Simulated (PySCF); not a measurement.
Al(F)2(OH)(HOMe) (CH₅AlF₂O₂), SMILES CO.[OH][Al]([F])[F] (of its parts, which are bonded in the computed structure), neutral, multiplicity 1. Atoms are numbered in the order given.

```xyz
11

Al     0.1785     0.5809    -0.1860
F      1.7768     1.0352     0.0057
F     -0.8373     1.0254     1.0749
O     -0.4728     0.4217    -1.7760
H     -0.3215     1.0186    -2.5152
C     -0.6818    -1.9755     1.0660
O      0.0368    -1.3401    -0.0136
H     -1.7363    -1.6679     1.0627
H     -0.2064    -1.6392     1.9933
H     -0.5842    -3.0646     0.9644
H     -0.3488    -1.5432    -0.8910
```
Charge 0, spin multiplicity 1.

Geometry optimised at TPSSh-D3(BJ)/def2-SVP. The structure was generated by enumeration; whether it is a known compound was not checked. Other conformers were not sampled.

Method: PySCF 2.14.0 with TPSSh-D3(BJ)/def2-SVP.

Frequencies are harmonic and unscaled.

| mode | ν (cm⁻¹) | IR (km/mol) | moving atoms (share of kinetic energy) |
|---|---|---|---|
| 1 | 68 | 1.4 | H 48 %, C 21 %, F 19 %, O 11 % |
| 2 | 90 | 3.7 | H 65 %, O 14 %, F 11 % |
| 3 | 118 | 0.9 | F 45 %, C 26 %, H 18 %, O 8 % |
| 4 | 165 | 35.5 | H 38 %, O 29 %, F 22 %, C 11 % |
| 5 | 185 | 38.7 | O 41 %, F 30 %, H 26 % |
| 6 | 249 | 40.6 | O 33 %, H 28 %, F 25 %, Al 12 % |
| 7 | 262 | 39.7 | H 38 %, F 37 %, O 13 % |
| 8 | 267 | 63.4 | F 38 %, O 36 %, Al 12 % |
| 9 | 319 | 38.2 | O 33 %, Al 27 %, F 22 %, H 13 % |
| 10 | 474 | 97.1 | O 44 %, Al 39 %, H 10 % |
| 11 | 602 | 108.9 | H 61 %, O 24 %, F 13 % |
| 12 | 673 | 185.0 | H 81 %, O 17 % |
| 13 | 688 | 78.4 | F 48 %, O 24 %, H 18 %, Al 10 % |
| 14 | 899 | 120.6 | Al 50 %, F 25 %, O 19 % |
| 15 | 909 | 160.2 | Al 52 %, F 39 % |
| 16 | 1032 | 53.4 | C 46 %, O 39 %, H 15 % |
| 17 | 1109 | 119.1 | H 82 %, O 9 % |
| 18 | 1181 | 2.1 | H 77 %, C 17 % |
| 19 | 1343 | 88.3 | H 75 %, C 13 %, O 11 % |
| 20 | 1479 | 2.5 | H 89 %, C 10 % |
| 21 | 1489 | 9.7 | H 95 % |
| 22 | 1498 | 11.0 | H 97 % |
| 23 | 3065 | 23.0 | H 98 % |
| 24 | 3169 | 12.6 | H 90 %, C 10 % |
| 25 | 3201 | 3.2 | H 90 %, C 10 % |
| 26 | 3650 | 163.0 | H 94 % |
| 27 | 3913 | 73.4 | H 94 % |
